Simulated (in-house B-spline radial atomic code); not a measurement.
Lr LXXI (Lr70+): [Ar] 3d10 4s2 (4p1/2)2 (4p3/2)1

Level of theory: Dirac-Hartree-Fock, average of the jj configuration, Fermi nucleus of rms radius 5.94651 fm; calculated with a B-spline radial code for spherical atoms.

Effective charges: Z_r = [3n² - l(l+1)]/(2<r>) from the radius, Z_e = n√(-2ε) from the energy, and Slater's rules. Values are occupation-weighted means over j. An effective charge above Z reflects the relativistic contraction of the inner shells.

| shell | electrons | ε (eV) | <r> (bohr) | Z_r | Z_e | Slater |
| --- | --- | --- | --- | --- | --- | --- |
| 1s | 2 | -158870 | 0.01143 | 131.23 | 108.06 | 102.70 |
| 2s | 2 | -34961 | 0.04695 | 127.81 | 101.38 | 98.85 |
| 2p | 6 | -29425 | 0.04515 | 110.74 | 93.01 | 98.85 |
| 3s | 2 | -12421 | 0.1213 | 111.29 | 90.65 | 91.75 |
| 3p | 6 | -10855 | 0.126 | 99.19 | 84.74 | 91.75 |
| 3d | 10 | -9461.4 | 0.1168 | 89.92 | 79.11 | 81.85 |
| 4s | 2 | -6035.7 | 0.2421 | 99.13 | 84.25 | 76.30 |
| 4p | 3 | -5649.2 | 0.2458 | 93.59 | 81.51 | 76.30 |

The least bound orbital is 4p3/2 at -5257 eV, and it is also the most diffuse (<r> = 0.2641 bohr).

For the 1s electron the small component carries 16.7 % of the norm, the zero-frequency Breit interaction raises the level by 764 eV, self-energy by 565.2 eV, and vacuum polarisation lowers it by 169.1 eV.

Timing: the calculation behind this took 0.32 s of wall time on one thread (processor not recorded).
